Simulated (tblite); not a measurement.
C₂H₃F₂O₂S (charge -1).
Numbering: `[CH3:1][C:2]([F:3])([F:4])[S@@:5](=[O:6])[O-:7]` (hydrogens: H8, H9, H10 on C1)
Bond orders are those of one Lewis drawing.

Computed with GFN2-xTB (tblite), gas phase: Langevin dynamics at 400 K from the optimised GFN2-xTB geometry, time step 0.5 fs, friction 0.01 fs⁻¹, 2000 steps.

Start geometry:
```
atom  x, y, z in Å
C1     -0.875   -0.644   -0.062
C2     -0.231    0.710   -0.174
F3     -0.842    1.626    0.660
F4     -0.421    1.251   -1.431
S5      1.714    0.526    0.246
O6      1.599   -0.060    1.602
O7      2.072   -0.482   -0.779
H8     -0.360   -1.303   -0.757
H9     -1.944   -0.621   -0.281
H10    -0.704   -0.997    0.953
```

The statistics below take the 31 frames saved every 25 fs from 250 to 1000 fs; their kinetic temperature (all 3N coordinates) averages 351 K.

Task: Give the mean, spread and extremes of the bond lengths.

Result: 
| bond | start (Å) | mean (Å) | standard deviation (Å) | shortest (Å) | longest (Å) |
| --- | --- | --- | --- | --- | --- |
| C1–C2 | 1.504 | 1.506 | 0.038 | 1.438 | 1.595 |
| C2–F3 | 1.382 | 1.393 | 0.033 | 1.328 | 1.464 |
| C2–F4 | 1.382 | 1.396 | 0.041 | 1.293 | 1.495 |
| C2–S5 | 1.998 | 2.032 | 0.055 | 1.898 | 2.127 |
| S5=O6 | 1.481 | 1.479 | 0.025 | 1.443 | 1.540 |
| S5–O7 | 1.481 | 1.484 | 0.023 | 1.440 | 1.528 |
| C1–H8 | 1.088 | 1.093 | 0.027 | 1.044 | 1.142 |
| C1–H9 | 1.091 | 1.095 | 0.034 | 1.029 | 1.161 |
| C1–H10 | 1.088 | 1.095 | 0.038 | 1.036 | 1.166 |

Task: Give the same statistics for bond angles, one of each kind among heavy atoms.

Result: 
```
   angle  start (°)  mean (°)  standard deviation (°)  smallest (°)  largest (°)
C1–C2–F3      111.2     111.3                     4.1         103.1        118.6
C1–C2–S5      108.6     112.3                     5.5         100.7        123.0
F3–C2–F4      103.2     102.9                     3.6          94.2        110.9
F3–C2–S5      111.4     108.9                     5.3          98.3        118.4
C2–S5–O6       98.8     100.5                     4.3          93.7        110.2
O6–S5–O7      112.5     112.2                     3.4         106.9        119.4
```

Task: How far does each atom move about its mean position (frames aligned on the start, all atoms weighted alike), and what rms force does it feel?

Result: 
| atom | rms displacement (Å) | rms force (eV/Å) |
| --- | --- | --- |
| C1 | 0.09 | 1.97 |
| C2 | 0.11 | 2.01 |
| F3 | 0.24 | 0.98 |
| F4 | 0.23 | 1.18 |
| S5 | 0.17 | 1.75 |
| O6 | 0.45 | 1.22 |
| O7 | 0.35 | 1.12 |
| H8 | 0.39 | 0.95 |
| H9 | 0.41 | 1.17 |
| H10 | 0.47 | 1.28 |

The displacements run from 0.09 to 0.47 Å, the largest at H10.

Task: How widely does the potential energy scatter, against a harmonic estimate?

Result: Mean 0.37 eV above the start, standard deviation 0.111 eV, range 0.12 to 0.59 eV. For 24 classical harmonic modes at 400 K the canonical values are 24kT/2 = 0.41 eV and kT·√(24/2) = 0.119 eV.

The run is classical and short, so these are rough statistics of one trajectory.

The cost below is that of the whole dynamics run. On one thread of an Intel Xeon at 2.50 GHz (shared host), this took 31 s and 0.18 GiB of memory at its peak.
